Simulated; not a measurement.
Calculated with an electronic-structure code (gas phase, PBE0-D4/def2-TZVP geometries, no zero-point term in ΔE). CCSD(T)/CBS is the MP2 limit (def2-TZVPP, def2-QZVPP) plus CCSD(T) − MP2 in def2-TZVPP, frozen cores. DFT in def2-TZVPP. B3LYP here is the variant with VWN-RPA as its local correlation; programs differ in this. Elements past krypton have def2 core potentials. For Ge, Sn outer-core shells are correlated without core-valence functions, which leaves a few kJ/mol of doubt a bond. Scalar relativity is left out up to krypton. One conformer a species, not always the lowest.

`[CH3][Sn][OH]` + `N=[C](N)[GeH3]` → `[NH2][Sn][OH]` + `C[C](=N)[GeH3]`  (redistribution)

Question: Is it downhill or uphill in electronic energy at CCSD(T)/CBS, and by how much? (Best estimate.)

Answer: The calculation gave: Downhill: ΔE = -63.2 kJ/mol.

Question: What do these levels give: B3LYP-D4, ωB97X-V, B2PLYP, PBE0, SCS-MP2/def2-TZVPP, MP2/def2-QZVPP? (Estimate.)

Answer: Computed: B3LYP-D4 -54.0, ωB97X-V -54.7, B2PLYP -56.9, PBE0 -48.1, SCS-MP2/def2-TZVPP -61.3, MP2/def2-QZVPP -62.2 kJ/mol.

Largest T1 diagnostic among the species: 0.017.

Wall times of runs on species here: CCSD(T)/def2-TZVPP single point (4 runs), 4.6 s to 2.4 min each. They ran on 2 to 4 threads of various AMD EPYC and Arm Neoverse processors, plus one NVIDIA H100 GPU for one of the runs. Shared hosts and GPUs; development build.
